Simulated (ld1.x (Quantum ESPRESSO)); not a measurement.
vanadium (V): PAW pseudisation with PBE, scalar-relativistic reference atom.

V, PAW, made with ld1.x (Quantum ESPRESSO) 7.5 (PBE, scalar-relativistic). Core [Ar], reference 3d3 4s0 4p0 (charge +2). Waves: 4s (bound, empty): rcut 1.75, rcutus 2.05 bohr; 4s channel at -0.8 Ry: rcut 1.75, rcutus 2.05 bohr; 4p (bound, empty): rcut 2.25, rcutus 3.10 bohr; 4p channel at -0.15 Ry: rcut 2.25, rcutus 3.10 bohr; 3d (bound): rcut 2.15, rcutus 2.45 bohr; 3d channel at 0.3 Ry: rcut 2.15, rcutus 2.45 bohr. Local part: all-electron potential smoothed inside 2.50 bohr (lloc = -2). Core correction: Bessel-smoothed model core inside 0.95 bohr. Augmentation charge: PSQ, inside the norm-conserving radii.

All-electron outer shells of the reference configuration (PBE, scalar-relativistic, ld1.x):

```tsv
shell	level (eV)	outermost node (bohr)	outermost maximum (bohr)
3p	-60.58	0.35	0.84
3d	-21.32	–	0.88
4s	-17.80	1.16	2.46
4p	-12.96	1.27	2.90
```

Question: Does the generator finish with these settings?

Answer: Yes, a potential is produced.

Question: Is the overlap operator S = 1 + Σ q|β⟩⟨β| positive definite (Bessel basis up to 400 Ry)?

Answer: No: its lowest eigenvalue is -0.003, in the s channel, so the generalised eigenproblem breaks down once the basis is large enough.

Test run stopped at test 1 of 7 (negative rho).

The ghost test of this file was not conclusive. Its overlap operator is not positive definite in a basis up to 400 Ry (lowest eigenvalue s -0.0032), so the file is unfit for use: the generalised eigenproblem breaks down once the basis is large enough, and its test numbers describe a broken file.

Run time: the run behind this took 1.1 s of wall time on one thread (processor not recorded).
